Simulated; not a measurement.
`CC[BH][AlH][CH3]` + `CNC=N` → `C/N=C/NC` + `CC[BH][AlH2]`  (substitution at a C–Al bond)

Calculated with an electronic-structure code (gas phase, PBE0-D4/def2-TZVP geometries, no zero-point term in ΔE). CCSD(T)/CBS adds triple-zeta CCSD(T) − MP2 to the extrapolated MP2 energy (def2 sets, frozen cores). DFT in def2-TZVPP. B3LYP here is the variant with VWN-RPA as its local correlation; programs differ in this. One conformer a species, not always the lowest.

(1) Is it downhill or uphill in electronic energy at CCSD(T)/CBS, and by how much? (Best estimate.)

(2) What do these levels give: ωB97X-V, B2PLYP, PBE0, B3LYP, CCSD/def2-TZVPP, MP2/def2-QZVPP? (Estimate.)

Largest T1 diagnostic among the species: 0.013.

Results:

(1) The calculation gave: Uphill: ΔE = +53.7 kJ/mol.

(2) Computed: ωB97X-V 46.5, B2PLYP 50.3, PBE0 49.6, B3LYP 48.2, CCSD/def2-TZVPP 50.6, MP2/def2-QZVPP 55.2 kJ/mol.

In def2-TZVPP, CCSD(T) changes the Hartree–Fock value by +9.7 kJ/mol (the triples alone add +0.8 kJ/mol) and MP2 changes it by +12.1 kJ/mol.

Wall-clock times of runs on species here (10 to 15 atoms): PBE0-D4/def2-TZVPP single point (4 runs), 2.6 to 4.1 s each; CCSD(T)/def2-TZVPP single point (4 runs), 80 s to 19 min each. They ran on 2 to 4 threads of various Arm Neoverse and Intel Xeon processors. The hosts were shared, and the program was a development build.
